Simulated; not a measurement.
Two structures of CH4BCl2F, closed shell, reached by relaxing down either side of one saddle point (PBE0-D4/def2-TZVP). Energies are electronic, without zero-point energy. Basis: def2-TZVPP and def2-QZVPP; cores frozen in the correlated methods. Extrapolation: Hartree–Fock as exp(−7.88 √X), correlation as X^−2.97. First:

B1  (0.328, 1.292, -1.402)
F2  (1.416, 0.598, -1.626)
Cl3  (-1.140, 0.864, -2.230)
Cl4  (0.388, 2.633, -0.296)
H5  (0.845, -1.014, 0.800)
C6  (-0.198, -1.076, 1.109)
H7  (-0.538, -0.100, 1.457)
H8  (-0.290, -1.798, 1.920)
H9  (-0.811, -1.399, 0.268)
(Å)

Second:

```
atom    x (Å)    y (Å)    z (Å)
  B1  -0.6799   0.8348  -0.3684
  F2   2.5956  -0.9418   0.0298
 Cl3  -2.0518   1.8905  -0.5617
 Cl4   0.7841   1.2778  -1.2615
  H5   2.1562  -0.2703  -0.4392
  C6  -0.7087  -0.4419   0.5034
  H7  -1.6072  -0.5161   1.1149
  H8   0.1789  -0.5148   1.1378
  H9  -0.6673  -1.3182  -0.1553
```

Task: Which bonds change from the first to the second?

Result: BCl₂F ([F][B]([Cl])[Cl]) + CH₄ → CH₃BCl₂ ([CH3][B]([Cl])[Cl]) + HF; bonds formed: B1–C6, F2–H5; bonds broken: B1–F2, H5–C6.

Task: Give the saddle point's structure and its height above each. (An estimate is asked for; the value comes from the calculation.)

Result: The calculation gives: 2.599 eV above the first and 1.449 eV above the second (CCSD(T) at an estimated basis limit (MP2 extrapolated from triple and quadruple zeta, plus CCSD(T) − MP2 in triple zeta)).
```xyz
9
angstrom
B 0.0594 0.6479 -0.5227
F 1.4142 -0.0196 -1.0518
Cl -1.1255 0.6523 -1.8499
Cl 0.4661 2.1984 0.2513
H 0.8455 -0.5650 -0.2112
C -0.2698 -0.5890 0.6299
H -1.1623 -0.0731 0.9896
H 0.3793 -0.6918 1.5049
H -0.6070 -1.5601 0.2596
```

T1 diagnostic: at most 0.011.

Labels in which every atom is bracketed show which atoms are joined, not bond orders.

For scale, one of the runs: CCSD(T)/def2-TZVPP, 233 basis functions (an equivalent command: `dft run in.yaml --threads 4`). Hardware: 4 CPU threads, shared host. Wall time 28 s; peak host memory 4.4 GiB.
